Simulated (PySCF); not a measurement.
**Deuteron quadrupole couplings in `C#CP(C=C)[SiH](C)C`**

C₆H₁₁PSi.
Structure used (GFN2-xTB), in Å, numbered top down from 1:
```xyz
19
C6H11PSi angstrom
C      2.2053    2.3496    0.2686
C      1.5764    1.3823    0.6101
P      0.6634    0.0464    1.2941
C      1.5908   -1.3600    0.6353
C      2.7854   -1.3172    0.0650
Si    -1.0253    0.0485   -0.2122
C     -2.0193    1.6314    0.1406
C     -2.0769   -1.4980    0.1505
H      2.7535    3.1767   -0.0781
H      1.1000   -2.3098    0.8161
H      3.2927   -2.2115   -0.2598
H      3.2956   -0.3829   -0.1017
H     -0.5992    0.0298   -1.6255
H     -1.4044    2.5144   -0.0021
H     -2.3815    1.6461    1.1646
H     -2.8791    1.7124   -0.5161
H     -3.0058   -1.4748   -0.4097
H     -2.3288   -1.5654    1.2053
H     -1.5525   -2.4086   -0.1222
```

Level: PBE0/pcSseg-1 (PySCF, non-relativistic); Q(2H) = 0.00286 b; rigid geometry, the same for H and D, with no vibrational averaging.

Question: Rank these positions by the coupling χzz of a deuteron there, largest first.
A. H13 (Si–H hydrogen)
B. H11 (vinylic hydrogen)
C. H9 (alkyne hydrogen)
D. H14 (methyl hydrogen)

Answer: C (263 kHz), B (225 kHz), D (218 kHz), A (104 kHz).

What are Vzz, η and χzz (234.96 MHz × Q × Vzz) at all hydrogens?

```csv
atom,bonded to,bond length (Å),Vzz (au),η,χzz (kHz)
H9,C1,1.051,0.3914,0.02,263
H10,C4,1.084,0.3227,0.07,217
H11,C5,1.078,0.3355,0.05,225
H12,C5,1.078,0.3301,0.05,222
H13,Si6,1.476,0.1543,0.00,104
H14,C7,1.085,0.3246,0.01,218
H15,C7,1.086,0.3243,0.01,218
H16,C7,1.085,0.3285,0.01,221
H17,C8,1.085,0.3281,0.01,221
H18,C8,1.087,0.3235,0.02,217
H19,C8,1.086,0.3263,0.01,219
```

Average by the element that carries the hydrogen.

on C: 224 kHz over 10 positions, mean bond length 1.080 Å; on Si: 104 kHz over 1 position, mean bond length 1.476 Å.

How does χzz go with the bond length over the 10 C–H bonds?

A straight-line fit has a slope of -12.6 kHz for each 0.01 Å, with a correlation coefficient of -0.98, over lengths from 1.051 to 1.087 Å. The longer bonds have the smaller couplings here.

A static deuteron (I = 1) shows a doublet split by (3/2)χ, (3/4)χ(1 + η) and (3/4)χ(1 − η) with the field along z, y and x of the gradient. What are these for H16?

With |χ| = 220.8 kHz and η = 0.009: 331, 167 and 164 kHz, to first order and without motion.

Isolated species at its GFN2-xTB geometry (one conformer only). GFN2-xTB bond lengths can be off by several hundredths of an ångström, more for odd bonds, and the gradients follow them. With a basis this small, the couplings can be 20 % off.

The PBE0/pcSseg-1 NMR shielding run behind this (19 atoms in its input) took 63 s on one thread of Arm Neoverse N1, with a peak memory of 0.93 GiB. The host was shared with other jobs.
